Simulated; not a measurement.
## Molecular dynamics of Ge$_{2}$H$_{6}$

The input (input.yaml):

```yaml
crystal:
  periodic: [false, false, false]
  atoms:
    - { symbol: Ge, position_ang: [-0.017154, 0.000329, 0.005793] }
    - { symbol: H, position_ang: [-0.059727, -0.350023, 1.517224] }
    - { symbol: Ge, position_ang: [2.281849, -0.00035, -0.805023] }
    - { symbol: H, position_ang: [2.910053, -1.412529, -0.662994] }
    - { symbol: H, position_ang: [2.328833, 0.408637, -2.301529] }
    - { symbol: H, position_ang: [3.145416, 1.003336, 0.004871] }
    - { symbol: H, position_ang: [-0.665646, 1.396665, -0.191082] }
    - { symbol: H, position_ang: [-0.867223, -1.046065, -0.76326] }
basis:
  gaussian: { orbitals: def2-SVP }
hamiltonian:
  xc: pbe
md:
  timestep: 0.5
  n_steps: 300
  ensemble: nve
  temperature: 1000.0
  initial_velocities: maxwell_boltzmann
  seed: 347410
```

Launched with:

```bash
$ dft run input.yaml --threads 1 --pin off --max-ram 2048MiB --backend cpu --events-out ev --progress --plain --runs-dir out
```

It starts from a relaxed structure.

Output, in part (step lines, the closing report, with atoms numbered from 0):

```
md step     0: t =     0.00 fs  T =  1000.0 K  F+E_penalty+E_count = -113102.13616444 eV  E_kin = 0.775560 eV  conserved = -113101.36060445 eV  (22 SCF iters)
md step     1: t =     0.50 fs  T =   984.8 K  F+E_penalty+E_count = -113102.12428388 eV  E_kin = 0.763760 eV  conserved = -113101.36052404 eV  (23 SCF iters)
md step     2: t =     1.00 fs  T =   940.5 K  F+E_penalty+E_count = -113102.08966409 eV  E_kin = 0.729413 eV  conserved = -113101.36025153 eV  (23 SCF iters)
md step     3: t =     1.50 fs  T =   872.7 K  F+E_penalty+E_count = -113102.03667119 eV  E_kin = 0.676852 eV  conserved = -113101.35981886 eV  (23 SCF iters)
md step     4: t =     2.00 fs  T =   790.3 K  F+E_penalty+E_count = -113101.97217846 eV  E_kin = 0.612891 eV  conserved = -113101.35928715 eV  (23 SCF iters)
md step     5: t =     2.50 fs  T =   703.8 K  F+E_penalty+E_count = -113101.90455925 eV  E_kin = 0.545808 eV  conserved = -113101.35875152 eV  (23 SCF iters)
md step     6: t =     3.00 fs  T =   623.9 K  F+E_penalty+E_count = -113101.84221402 eV  E_kin = 0.483896 eV  conserved = -113101.35831805 eV  (23 SCF iters)
md step     7: t =     3.50 fs  T =   559.4 K  F+E_penalty+E_count = -113101.79192963 eV  E_kin = 0.433855 eV  conserved = -113101.35807468 eV  (22 SCF iters)
[... lines left out ...]
md step   297: t =   148.50 fs  T =   417.0 K  F+E_penalty+E_count = -113101.68267346 eV  E_kin = 0.323433 eV  conserved = -113101.35924093 eV  (23 SCF iters)
md step   298: t =   149.00 fs  T =   377.1 K  F+E_penalty+E_count = -113101.65139202 eV  E_kin = 0.292464 eV  conserved = -113101.35892780 eV  (23 SCF iters)
md step   299: t =   149.50 fs  T =   340.8 K  F+E_penalty+E_count = -113101.62294349 eV  E_kin = 0.264350 eV  conserved = -113101.35859399 eV  (23 SCF iters)
md step   300: t =   150.00 fs  T =   315.0 K  F+E_penalty+E_count = -113101.60261431 eV  E_kin = 0.244309 eV  conserved = -113101.35830528 eV  (24 SCF iters)
Total energy: -113101.60265144 eV, -4156.4072344205 hartree
Atom 0 at    -0.020277     0.000372     0.010095 Å, force     0.290636    -0.335792    -0.885279 eV/Å
Atom 1 at    -0.075298    -0.275563     1.519929 Å, force    -0.116347    -0.215847     0.100514 eV/Å
Atom 2 at     2.277666    -0.002163    -0.801157 Å, force     0.171809    -2.018096    -0.401180 eV/Å
Atom 3 at     3.195655    -1.333732    -1.024079 Å, force    -0.713048     0.486754     0.932004 eV/Å
Atom 4 at     2.530650     0.317111    -2.235313 Å, force    -0.414982     0.793778    -1.234070 eV/Å
Atom 5 at     2.948703     1.029401    -0.014043 Å, force     1.104945     1.109734     1.009433 eV/Å
Atom 6 at    -0.580859     1.410057    -0.270212 Å, force    -0.068906     0.110990     0.004756 eV/Å
Atom 7 at    -0.700725    -1.019727    -0.961594 Å, force    -0.254107     0.068479     0.473820 eV/Å
Dipole moment:    -0.156913     0.020138     0.108202 e Å
```

The steps, from the saved trajectory:

```csv
time (fs),T (K),potential energy less start (eV),conserved less start (meV/atom)
0,1000,0.000,0.00
5,484,0.402,0.26
10,285,0.556,0.19
15,395,0.471,0.16
20,494,0.394,0.27
25,664,0.262,0.11
30,310,0.538,0.31
35,482,0.404,0.21
40,719,0.218,0.09
45,390,0.475,0.30
50,453,0.425,0.10
55,406,0.462,0.17
60,586,0.323,0.20
65,719,0.218,0.08
70,327,0.524,0.30
75,450,0.428,0.17
80,533,0.364,0.16
85,319,0.531,0.32
90,521,0.373,0.13
95,521,0.374,0.27
100,723,0.216,0.15
105,502,0.387,0.12
110,150,0.662,0.32
115,667,0.259,0.04
120,624,0.293,0.16
125,445,0.432,0.20
130,439,0.436,0.12
135,428,0.446,0.26
140,662,0.263,0.16
145,487,0.399,0.21
150,315,0.534,0.29
```

The run went to its last step. The conserved energy stayed within 0.35 meV per atom of its start (net change 0.29 meV per atom), so the integration is sound. Over the second half the temperature averaged 0.49 of the 1000 K drawn at the start: a run that starts near a minimum puts about half its kinetic energy into the potential. A run of 0.15 ps of so small a system gives no equilibrium averages.

The same pairs are bonded in the first frame and the last. Pairs count as bonded within 1.25 times the sum of covalent radii (0.12 Å more for H–H).

Last frame:

```xyz
8
Properties=species:S:1:pos:R:3
Ge -0.020 0.000 0.010
H -0.075 -0.276 1.520
Ge 2.278 -0.002 -0.801
H 3.196 -1.334 -1.024
H 2.531 0.317 -2.235
H 2.949 1.029 -0.014
H -0.581 1.410 -0.270
H -0.701 -1.020 -0.962
```

Time of the run: 12 min on 1 thread of Arm Neoverse V1, on a shared host, peak memory 0.14 GiB.
